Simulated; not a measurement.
Pd IV, configuration [Ar] 3d10 4s1 4p6 4d7 5s1 (not the ground configuration).

All-electron calculation, scalar-relativistic Kohn-Sham, PBE, spin-unpolarised, spherical densities, point nucleus. Program: a radial shooting solver on a logarithmic mesh with Libxc functionals.

Energy parts (hartree):
| part | energy |
|---|---|
| total | -5039.92725 |
| kinetic | 5227.83150 |
| electron-nucleus | -12102.49517 |
| Hartree | 1976.75390 |
| exchange-correlation | -142.01748 |

Orbitals (lengths in bohr, moments of r in powers of bohr; <r^-3> diverges for s and p1/2; r(90%) holds 90 % of the orbital's charge):
1s: occ. 2; eigenvalue (hartree) -890.0302; <r^4> 4.882e-06; <r^2> 0.001371; r(90%) 0.0571
2s: occ. 2; eigenvalue (hartree) -131.5747; <r^4> 0.0008748; <r^2> 0.02256; r(90%) 0.214
2p: occ. 6; eigenvalue (hartree) -118.1602; <r^4> 0.0006269; <r^2> 0.01777; r(90%) 0.196; <r^-3> 3504
3s: occ. 2; eigenvalue (hartree) -25.26854; <r^4> 0.04149; <r^2> 0.1644; r(90%) 0.559
3p: occ. 6; eigenvalue (hartree) -20.85866; <r^4> 0.04459; <r^2> 0.1664; r(90%) 0.570; <r^-3> 618.8
3d: occ. 10; eigenvalue (hartree) -13.85693; <r^4> 0.04357; <r^2> 0.1522; r(90%) 0.566; <r^-3> 84.25
4s: occ. 1; eigenvalue (hartree) -4.90236; <r^4> 1.415; <r^2> 0.9762; r(90%) 1.34
4p: occ. 6; eigenvalue (hartree) -3.61253; <r^4> 2.077; <r^2> 1.161; r(90%) 1.48; <r^-3> 105.8
4d: occ. 7; eigenvalue (hartree) -1.73576; <r^4> 5.886; <r^2> 1.840; r(90%) 1.92; <r^-3> 9.750
5s: occ. 1; eigenvalue (hartree) -1.20565; <r^4> 52.47; <r^2> 6.016; r(90%) 3.32
5p: occ. 0; eigenvalue (hartree) -0.91708; <r^4> 96.41; <r^2> 8.127; r(90%) 3.88; <r^-3> 14.43
5d: occ. 0; eigenvalue (hartree) -0.54758; <r^4> 345.3; <r^2> 15.37; r(90%) 5.34; <r^-3> 1.193

The highest occupied level is 5s at -32.807 eV. Summed over all electrons, <r^2> = 29.84 bohr^2, which gives a Langevin (diamagnetic) susceptibility term of -23.6 x 10^-6 cm^3/mol.

Time and hardware: the calculation behind this took 0.12 s of wall time on one thread (processor not recorded).
